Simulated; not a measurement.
Calculated with an electronic-structure code (gas phase, PBE0-D4/def2-TZVP geometries, no zero-point term in ΔE). CBS: MP2 limit from def2 TZ/QZ plus the TZ coupled-cluster correction, frozen cores. DFT in def2-TZVPP. Elements past krypton have def2 core potentials. For I outer-core shells are correlated without core-valence functions, which leaves a few kJ/mol of doubt a bond. One conformer a species, not always the lowest.

Reaction (ligand exchange at the Si–C bond): `Cl[SiH2]CI` + `CN[SiH2]F` → `CN([SiH2]F)[SiH2]Cl` + `CI`

```csv
level,ΔE (eV)
PBE,-0.59
SCS-MP2/def2-TZVPP,-0.70
```

(1) What does CCSD(T)/CBS give? (Best estimate.)

Largest T1 diagnostic among the species: 0.011.

Results:

(1) The calculation gave: -0.67 eV. The listed levels differ from it by 0.08, -0.03 eV.

The D4 term adds −0.04 eV with B3LYP and −0.02 eV with PBE0; it sums over pairs of atoms, weighted by their polarisabilities, and B3LYP, whose exchange is more repulsive, gets the larger term. In def2-TZVPP, CCSD(T) changes the Hartree–Fock value by +0.03 eV (the triples alone add −0.00 eV) and MP2 changes it by +0.03 eV.

B3LYP here is the variant with VWN-RPA as its local correlation; programs differ in this.

CCSD(T)/CBS has its own doubt, a few kJ/mol and more with outer-core shells, so smaller differences from it don't rank the levels.

Wall times of runs on species here (5 to 13 atoms): PBE0-D4/def2-TZVPP single point (4 runs), 0.6 to 7 s each on 2 to 4 threads, plus one NVIDIA H100 GPU for one of the runs; PBE0-D4/def2-TZVP vibrational analysis (2 runs), 15 s to 3.2 min each on 2 to 4 threads. They ran on various AMD EPYC, Arm Neoverse and Intel Xeon processors. The hosts and some GPUs were shared with other jobs. The program was a development build.
